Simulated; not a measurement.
This triplet is an excited state, 2.03 eV above the relaxed singlet at the level frozen-core CCSD(T)/aug-cc-pVTZ // B3LYP-D3(BJ)/def2-SVPD.

Cartesian coordinates (Å):
```xyz
5

N     -0.6064    -0.0362     0.2068
B      0.8067    -0.2472     0.5190
F      1.8825     0.0248    -0.4068
H     -0.9888     0.9107     0.1309
H     -1.0940    -0.6522    -0.4500
```
Charge -1, spin multiplicity 3.

The numbers are results of frozen-core CCSD(T)/aug-cc-pVTZ // B3LYP-D3(BJ)/def2-SVPD, not measurements.

```
Quantity                       Result
----------------------  -------------
HF energy               -179.78503 Ha
MP2 correlation energy    -0.55747 Ha
```

**Question.** Estimate the CCSD correlation energy, the (T) correction, the total energy and the T1 diagnostic.

**Answer.** 
```json
{
 "CCSD correlation energy": "-0.56836 Ha",
 "(T) correction": "-0.02214 Ha",
 "CCSD(T) total energy": "-180.37552 Ha",
 "T1 diagnostic": "0.022"
}
```
